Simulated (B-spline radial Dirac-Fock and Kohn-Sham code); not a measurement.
**Scattering functions of Pa²⁰⁺**

System: Pa²⁰⁺, [Xe] 4f14 5d3.

Model: Dirac-Fock orbitals of the configuration average with a finite nucleus. Program: a radial finite-basis atomic code. f₀ is the Fourier transform of the spherical electron density, S the Waller-Hartree incoherent function, and s = sin θ/λ. The electron scattering factor follows from the Mott-Bethe formula f_e = 0.023934 Å⁻¹·(Z − f₀)/s².

```tsv
s (Å⁻¹)	f₀	S	f_e (Å)
0	71.000	0.000	–
0.05	70.785	0.184	193.534
0.1	70.146	0.722	49.911
0.15	69.109	1.576	23.286
0.2	67.711	2.689	13.935
0.25	66.000	3.996	9.574
0.3	64.033	5.432	7.172
0.35	61.869	6.941	5.692
0.4	59.570	8.479	4.702
0.45	57.192	10.018	3.996
0.5	54.788	11.538	3.467
0.6	50.067	14.498	2.721
0.7	45.657	17.331	2.215
0.8	41.678	20.015	1.844
0.9	38.149	22.512	1.562
1	35.031	24.797	1.340
1.1	32.264	26.873	1.162
1.2	29.790	28.770	1.017
1.4	25.557	32.176	0.799
1.6	22.138	35.250	0.644
1.8	19.449	38.095	0.529
2	17.400	40.745	0.440
2.5	14.182	46.538	0.294
3	12.117	51.008	0.210
3.5	10.271	54.283	0.158
4	8.594	56.742	0.123
5	6.229	60.288	0.081
6	5.058	62.757	0.057
```

f₀ starts at the number of electrons, 71, and has fallen to half at s ≈ 0.98 Å⁻¹. The sum of ⟨r²⟩ over the electrons is 11.73 bohr². For an ion f_e diverges as s goes to zero, because of the net charge.

Values without a named source are computed, but for edge energies of neutral atoms, which are taken from tables.
